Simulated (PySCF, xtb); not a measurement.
Ga(H)2(Me)(OH2) (CH7GaO), SMILES O.[CH3][GaH2] (of its parts, which are bonded in the computed structure), neutral, multiplicity 1.

Harmonic wavenumbers (cm⁻¹) from GFN2-xTB (xtb 6.7.1) at its own minimum, in rising order: 72, 86, 118, 185, 243, 282, 330, 464, 524, 553, 641, 661, 747, 1300, 1428, 1454, 1463, 1607, 1644, 2921, 2930, 2943, 3519, 3524.

Q: What does PBE-D3(BJ)/def2-SVP (PySCF 2.14.0) give at its own minimum? (The exact figures need the calculation; the answer reports its results.)

A: 71, 95, 122, 264, 302, 408, 428, 548, 613, 624, 725, 737, 747, 1167, 1382, 1383, 1575, 1827, 1836, 2971, 3065, 3081, 3674, 3769. Paired by order, the mean absolute difference is 95 cm⁻¹ and the zero-point energies are 42.4 and 44.9 kcal/mol.
